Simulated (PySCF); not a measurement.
H4Cl2Ga2, singlet, at a GFN2-xTB geometry (such geometries of metal compounds can be far from the true shape); HF/6-31G run with PySCF.

A correct input:

Here is a job for PySCF.
```python
from pyscf import gto, scf

mol = gto.M(
    atom='''
Ga    1.628237   -0.000363   -0.006191
Ga   -1.628237    0.000363    0.006191
Cl    0.000328    1.601139   -0.007613
H     2.365932    0.005961    1.355744
H     2.355551   -0.007014   -1.373697
Cl   -0.000328   -1.601139    0.007613
H    -2.355551    0.007014    1.373697
H    -2.365932   -0.005961   -1.355744
''',
    basis='6-31g',
    charge=0,
    spin=0,
    verbose=3,
)

mf = scf.RHF(mol)
mf.kernel()
```

It converges to -4767.17836 Eh.

Edit:
```diff
     spin=0,
+    max_memory=4,
 )
```

Q: What does the program do after this edit?

A: max_memory was typed in GB, but PySCF reads MB. The program accepts it and gives the same energy as the correct input, -4767.17836 Eh, but it runs several times slower (roughly 26 s against 4 s, timed on shared cores).

Edit:
```diff
 mf = scf.RHF(mol)
+mf.max_cycle = 3
 mf.kernel()
```

Q: What does the program do after this edit?

A: max_cycle is too small for the SCF. The run doesn't converge: `SCF not converged.`.

Edit:
```diff
 mf = scf.RHF(mol)
+mf.max_cycles = 200
+mf.conv_tol = 1e-2
 mf.kernel()
```

Q: What happens when this is run?

A: mf.max_cycles is no attribute (max_cycle is), and conv_tol is loose. The run ends without an error and gives nearly the same energy, 17.9 µEh from the correct input's -4767.17836 Eh.

Edit:
```diff
     atom='''
-Ga    1.628237   -0.000363   -0.006191
-Ga   -1.628237    0.000363    0.006191
-Cl    0.000328    1.601139   -0.007613
-H     2.365932    0.005961    1.355744
-H     2.355551   -0.007014   -1.373697
-Cl   -0.000328   -1.601139    0.007613
-H    -2.355551    0.007014    1.373697
-H    -2.365932   -0.005961   -1.355744
+Ga    1.62823657   -0.00036329   -0.00619101
+Ga   -1.62823657    0.00036329    0.00619101
+Cl    0.00032830    1.60113949   -0.00761274
+H     1.84954518    0.00153396    0.40238960
+H     2.35555095   -0.00701433   -1.37369677
+Cl   -0.00032830   -1.60113949    0.00761274
+H    -2.35555095    0.00701433    1.37369677
+H    -2.36593194   -0.00596088   -1.35574437
 ''',
```

Q: What happens when this is run?

A: Atom 4 was placed far too close to atom 1. The run ends without an error, but with the wrong result: -4763.81045 Eh against -4767.17836 Eh for the correct input (3.37 Eh). Signs: nuclear repulsion 801.09 Eh in place of 773.89 Eh.
